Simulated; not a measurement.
# Match the barriers

Saddle point of CH11N3Si, singlet (SiN₂H₆ ([NH2][SiH2][NH2]) + CH₅N ([CH3][NH2]) → CH₈N₂Si ([CH3][NH][SiH2][NH2]) + NH₃; bonds formed: Si1–N7, N2–H6; bonds broken: Si1–N2, H6–N7), PBE0-D4/def2-TZVP structure:

```xyz
16
angstrom
Si -0.4680 0.5222 -0.5284
N 0.3529 -1.1709 -1.2370
H -1.7872 -0.1906 -0.5395
H -0.9006 1.7656 0.2537
N 0.2868 1.4341 -1.7722
H 0.6601 -1.0803 0.0729
N 0.5011 -0.1973 0.9294
C -0.2433 -0.4226 2.1594
H -0.3021 -1.8660 -1.5686
H 1.1514 -1.1534 -1.8591
H 0.5947 1.0442 -2.6463
H 0.1628 2.4323 -1.8008
H 1.3377 0.3496 1.1039
H -0.7170 0.4991 2.5119
H -1.0320 -1.1533 1.9721
H 0.4027 -0.8130 2.9486
```

Computed with an electronic-structure code (basis: def2-TZVPP, with def2-QZVPP for the basis limit); correlated methods freeze the cores. Extrapolation: Hartree–Fock as exp(−7.88 √X), correlation as X^−2.97. Four methods, as single points on the PBE0-D4 structures, gave these electronic barriers from the start structure: 14.99, 26.09, 29.23, 46.72 kcal/mol.

The methods were, in alphabetical order, CCSD(T), HF, PBE0-D4, SPW92. Which gave which? (A judgement: the text doesn't fix the answer.)

By the calculation: SPW92 14.99; PBE0-D4 26.09; CCSD(T) 29.23; HF 46.72 kcal/mol. For comparison, CCSD(T) at an estimated basis limit (MP2 extrapolated from triple and quadruple zeta, plus CCSD(T) − MP2 in triple zeta) gives 29.55 kcal/mol.

No T1 diagnostic of these runs exceeds 0.010.

Labels in which every atom is bracketed show which atoms are joined, not bond orders.

For scale, one of the runs: CCSD(T)/def2-TZVPP, 320 basis functions, launched by `dft run in.yaml --threads 8 --pin off --events-out ev --progress --plain --max-ram 19148MiB`. The run took 4.5 min on 8 CPU threads of an Arm Neoverse V2 (shared host), with 13 GiB of host memory at its peak.
